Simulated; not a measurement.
`O[SiH2]C[Si](O)(O)O` + H–F → `O[Si](O)(O)CF` + silanol  (substitution at a C–Si bond)

Computed with an electronic-structure code on PBE0-D4/def2-TZVP structures; ΔE is electronic, products minus reactants. CBS: MP2 limit from def2 TZ/QZ plus the TZ coupled-cluster correction, frozen cores. This one scheme is used for every species. Functionals use def2-TZVPP. B3LYP here is the variant with VWN-RPA as its local correlation; programs differ in this. One conformer a species, not always the lowest.

`O[SiH2]C[Si](O)(O)O`:

Cartesian coordinates in Å:
```
O 2.254 -0.730 -0.902
Si 0.746 -1.010 -1.487
C -0.412 0.376 -0.996
Si -0.547 0.564 0.836
O -1.282 1.921 1.375
O -1.395 -0.671 1.506
O 1.020 0.619 1.348
H 2.252 -0.296 -0.039
H 0.864 -1.153 -2.959
H 0.172 -2.280 -0.940
H -1.407 0.186 -1.412
H -0.043 1.312 -1.430
H -2.196 1.832 1.646
H -1.201 -1.559 1.201
H 1.174 0.890 2.255
```

H–F:

Z-matrix (Å, degrees):
```
F
H 1 0.920
```

`O[Si](O)(O)CF`:

Z-matrix (Å, degrees):
```
Si
O 1 1.637
O 1 1.629 2 106.8
O 1 1.636 2 107.8 3 -123.8
C 1 1.882 2 115.0 3 115.7
H 2 0.958 1 116.2 3 147.8
H 3 0.958 1 117.4 2 -30.8
H 4 0.959 1 116.3 2 -127.9
F 5 1.401 1 109.6 2 90.7
H 5 1.094 1 112.4 2 -29.5
H 5 1.095 1 111.0 2 -150.3
```

`O[SiH3]`:

Cartesian coordinates in Å:
```
O -0.703 0.845 -0.659
Si 0.215 -0.329 0.044
H -0.998 1.572 -0.109
H 1.482 0.222 0.599
H 0.517 -1.304 -1.028
H -0.514 -1.005 1.153
```

```tsv
level	ΔE (kcal/mol)	difference from CCSD(T)/CBS
PBE-D4	33.4	-2.4
r2SCAN-D4	33.7	-2.1
PBE0-D4	34.8	-1.0
B3LYP-D4	31.8	-4.0
ωB97X-V	31.8	-4.0
ωB97M-V	33.7	-2.1
B2PLYP	31.3	-4.5
PBE	31.0	-4.8
r2SCAN	33.0	-2.8
PBE0	32.6	-3.2
B3LYP	27.9	-7.9
HF/def2-TZVPP	25.7	-10.1
MP2/def2-TZVPP	38.0	2.2
SCS-MP2/def2-TZVPP	33.9	-1.9
CCSD/def2-TZVPP	33.7	-2.1
CCSD(T)/def2-TZVPP	34.8	-1.0
HF/def2-QZVPP	25.7	-10.1
MP2/def2-QZVPP	38.6	2.8
SCS-MP2/def2-QZVPP	34.5	-1.3
HF/CBS(def2)	25.7	-10.1
MP2/CBS(def2)	39.0	3.2
CCSD/CBS(def2)	34.7	-1.1
CCSD(T)/CBS	35.8	0
```

Largest T1 diagnostic among the species: 0.012.

From PBE to PBE0 (25 % exact exchange), in def2-TZVPP and without D4, ΔE moves by +1.6 kcal/mol. The D4 term adds +3.9 kcal/mol with B3LYP and +2.2 kcal/mol with PBE0; it sums over pairs of atoms, weighted by their polarisabilities, and B3LYP, whose exchange is more repulsive, gets the larger term. In def2-TZVPP, CCSD(T) changes the Hartree–Fock value by +9.1 kcal/mol (the triples alone add +1.1 kcal/mol) and MP2 changes it by +12.3 kcal/mol.

CCSD(T)/CBS has its own doubt, a few kJ/mol and more with outer-core shells, so smaller differences from it don't rank the levels.

Wall times of runs on species here (2 to 15 atoms): CCSD(T)/def2-QZVPP single point, 0.75 s on 2 threads; B97M-V/def2-TZVPP single point (2 runs), 0.45 to 3.5 s each on 2 threads; B3LYP-D4/def2-TZVPP single point (4 runs), 0.25 to 12 s each on 2 to 4 threads, plus one NVIDIA H100 GPU for one of the runs; wB97M-V/def2-TZVPP single point (4 runs), 0.55 to 13 s each on 2 to 4 threads, plus one NVIDIA H100 GPU for one of the runs; CCSD(T)/def2-TZVPP single point (4 runs), 0.25 s to 5.7 min each on 2 to 4 threads, plus one NVIDIA H100 GPU for one of the runs; PBE0-D4/def2-TZVP relaxation (4 runs), 0.76 to 55 s each on 2 to 4 threads, plus one NVIDIA H100 GPU for one of the runs. They ran on AMD EPYC 7R13 or Arm Neoverse V1 (where recorded). Some hosts and some GPUs were shared, so the times are rough. The program was a development build.
